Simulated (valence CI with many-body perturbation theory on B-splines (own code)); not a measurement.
# Es⁶⁸⁺: fill in the table

Computed by relativistic CI+MBPT: three valence electrons over a frozen Dirac-Fock core [Ar] 3d10, radial functions for each j: 11 s, 11 p, 10 d, 8 f, 5 g, 2 h, with the one-electron correlation potential Σ1 (screened to all orders), the two-electron term Σ2, the three-electron term Σ3, Breit, model QED; selected single and double excitations, second order for the rest, scaled by the run's own slope (own B-spline code, finite nucleus).

No measured spectrum was set against this ion. As an estimate, large intervals hold to a few tenths of a per cent, small ones and those within an open d or f shell to about a per cent.

```
                     Level  E (Ry)
        (4s^2 4p1/2) J=1/2   0.000
        (4s 4p1/2^2) J=1/2       ?
        (4s^2 4p3/2) J=3/2       ?
(4s 4p1/2 4p3/2) J=3/2 [a]  45.658
    (4s 4p1/2 4p3/2) J=5/2  46.650
(4s 4p1/2 4p3/2) J=3/2 [b]  47.921
    (4s 4p1/2 4p3/2) J=1/2  48.120
        (4s^2 4d3/2) J=3/2  53.599
        (4s^2 4d5/2) J=5/2  60.289
     (4p1/2^2 4p3/2) J=3/2  60.322
(4s 4p1/2 4d3/2) J=3/2 [a]       ?
    (4s 4p1/2 4d3/2) J=5/2  64.456
    (4s 4p1/2 4d3/2) J=1/2       ?
(4s 4p1/2 4d3/2) J=3/2 [b]  66.192
(4s 4p1/2 4d5/2) J=5/2 [a]  71.288
    (4s 4p1/2 4d5/2) J=7/2  72.056
(4s 4p1/2 4d5/2) J=5/2 [b]       ?
    (4s 4p1/2 4d5/2) J=3/2  72.881
     (4p1/2^2 4d3/2) J=3/2  77.806
        (4s^2 4f5/2) J=5/2       ?
```

Levels are named by their leading jj configuration (3d3/2^4 stands for four electrons in 3d with j = 3/2), which in mixed levels can hold well under half, so a name can repeat and another be missing. Letters in brackets count levels of one name in rising energy.

(1) The levels stand in rising order. What does the calculation give for the missing energies?

Answers

(1) (4s 4p1/2^2) J=1/2 12.482; (4s^2 4p3/2) J=3/2 34.795; (4s 4p1/2 4d3/2) J=3/2 [a] 63.506; (4s 4p1/2 4d3/2) J=1/2 65.903; (4s 4p1/2 4d5/2) J=5/2 [b] 72.708; (4s^2 4f5/2) J=5/2 79.327.

The calculation behind this took 75 s (wall time) on one thread of Arm Neoverse V2. The host was shared, so the time is rough.
